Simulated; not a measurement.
Reactions of C₂H₈B₂Si, SMILES `[SiH3]BB1CC1`.

Computed with an electronic-structure code on PBE0-D4/def2-TZVP structures; ΔE is electronic, products minus reactants. CBS: MP2 limit from def2 TZ/QZ plus the TZ coupled-cluster correction, frozen cores. def2 core potentials past Kr. For In, Mg outer-core shells are correlated without core-valence functions, which leaves a few kJ/mol of doubt a bond. Each species was taken in one conformer, which may not be the lowest.

Problem. Order these by ΔE at CCSD(T)/CBS, lowest first. (Best estimate.)
A. `[SiH3]BB1CC1` + `OBOCF` → `FCOBO[SiH3]` + `BB1CC1`
B. `[SiH3]BB1CC1` + `[OH][Mg][OH]` → `[OH][Mg][O][SiH3]` + `BB1CC1`
C. `[SiH3]BB1CC1` + `NC(O)O` → `OC(O)N[SiH3]` + `BB1CC1`
D. `[SiH3]BB1CC1` + `[NH2][InH][OH]` → `[OH][InH][NH][SiH3]` + `BB1CC1`

Solution. B (-29.6 kcal/mol), A (-20.6 kcal/mol), D (-14.6 kcal/mol), C (-9.0 kcal/mol).

Largest T1 diagnostic: 0.016, for `[NH2][InH][OH]`.

Wall times of runs on species here: PBE0-D4/def2-TZVP vibrational analysis (8 runs), 14 s to 2.3 min each. They ran on 2 to 4 threads of various AMD EPYC, Arm Neoverse and Intel Xeon processors (where recorded). Some shared hosts; development build.
